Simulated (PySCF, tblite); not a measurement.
Compound: C6H14O2Si.
Structure used (GFN2-xTB), in Å, numbered top down from 1:
```
atom  x, y, z in Å
C1    -0.084    0.075   -2.420
O2    -0.829   -0.401   -1.323
C3    -0.907    0.433   -0.198
O4     0.192    0.347    0.672
C5     1.351    1.044    0.317
C6     2.579    0.295   -0.115
C7     2.517    0.936    1.244
Si8   -2.398   -0.211    0.823
C9    -2.052   -2.017    1.270
H10    0.994    0.039   -2.231
H11   -0.369    1.105   -2.668
H12   -0.324   -0.578   -3.259
H13   -1.024    1.483   -0.530
H14    1.143    2.008   -0.148
H15    3.217    0.736   -0.867
H16    2.514   -0.781   -0.158
H17    2.402    0.285    2.096
H18    3.107    1.819    1.432
H19   -3.595   -0.074   -0.016
H20   -2.509    0.640    2.015
H21   -1.908   -2.611    0.371
H22   -2.872   -2.450    1.835
H23   -1.148   -2.096    1.868
```

Method used: PBE0/pcSseg-1 in PySCF (dipole) on a GFN2-xTB geometry, gas phase.

Take the most abundant isotopes and a rigid rotor. The values belong to one conformer with, in the numbering `[CH3:1][O:2][C@H:3]([O:4][CH:5]1[CH2:6][CH2:7]1)[SiH2:8][CH3:9]`, C1–O2–C3–O4 -83°, O2–C3–O4–C5 80°, C3–O4–C5–C6 -110°, O2–C3–Si8–C9 59°.

What are A, B and C (cm⁻¹)?

Ia = 264.65, Ib = 584.28, Ic = 723.75 u·Å²; 505379 MHz·u·Å²/I gives 1910, 865.0 and 698.3 MHz, that is A = 0.06370, B = 0.02885, C = 0.02329 cm⁻¹.

What kind of rotor is it?

An asymmetric top. Ray's parameter κ = (2B − A − C)/(A − C) = -0.725; −1 is the prolate and +1 the oblate limit.

Is it planar, by Δ = Ic − Ia − Ib?

Not planar: Δ = Ic − Ia − Ib = -125.18 u·Å². For a rigid frame Δ = −2 Σ m c², so Σ m c² = 62.59 u·Å² lies off the ab plane: 21.35 from hydrogen and 41.24 from heavier atoms. The atom farthest from that plane is 1.93 Å away.

Predict some low-J microwave lines.

The dipole components are |μa| = 1.56 D, |μb| = 0.99 D, |μc| = 0.62 D. Intensities carry the squares of the components, which stand as 1.00 : 0.40 : 0.16 (a : b : c). Some lines, for components of 0.1 D or more:

```csv
type,branch,"J(Ka,Kc)",MHz,lower level (cm⁻¹)
c,Q,"2(1,2) ← 2(0,2)",896,0.156
a,Q,"3(1,2) ← 3(1,3)",999,0.333
c,Q,"1(1,1) ← 1(0,1)",1045,0.052
b,Q,"1(1,0) ← 1(0,1)",1211,0.052
b,Q,"3(1,2) ← 3(0,3)",1706,0.310
b,R,"1(1,1) ← 0(0,0)",2608,0.000
c,R,"1(1,0) ← 0(0,0)",2775,0.000
c,Q,"3(2,2) ← 3(1,2)",2896,0.367
a,R,"2(1,2) ← 1(1,1)",2960,0.087
b,Q,"3(2,1) ← 3(1,2)",2987,0.367
c,Q,"2(2,1) ← 2(1,1)",3134,0.202
b,Q,"2(2,0) ← 2(1,1)",3152,0.202
b,Q,"2(2,1) ← 2(1,2)",3634,0.186
b,R,"2(1,2) ← 1(0,1)",4004,0.052
a,R,"3(2,1) ← 2(2,0)",4762,0.308
b,R,"3(1,3) ← 2(0,2)",5325,0.156
b,Q,"3(3,1) ← 3(2,2)",5651,0.463
c,R,"3(1,2) ← 2(0,2)",6324,0.156
c,R,"2(2,1) ← 1(1,1)",6594,0.087
b,R,"2(2,0) ← 1(1,1)",6612,0.087
b,R,"3(2,1) ← 2(1,2)",8414,0.186
c,R,"3(3,0) ← 2(2,0)",10324,0.308
c,R,"3(3,1) ← 2(2,1)",10341,0.307
```

Estimate the classical rotational partition function at 25 K, 100 K and 500 K.

Point group C1, symmetry number σ = 1; q = (√π/σ)·√((kT/h)³/(ABC)), k/h = 20836.6 MHz/K: 19600 at 25 K, 157000 at 100 K, 1760000 at 500 K.

Its GFN2-xTB frequencies are all real (lowest 38 cm⁻¹). Zero-point vibration and centrifugal distortion are left out. A rigid rotor knows nothing of internal rotation, which can split or shift real lines.

Wall times with 23 atoms in the input: PBE0/pcSseg-1 NMR shielding in PySCF, 88 s, on one thread of Arm Neoverse N1. Time covers all that its run computed. The hosts were shared with other jobs, which can slow a run.
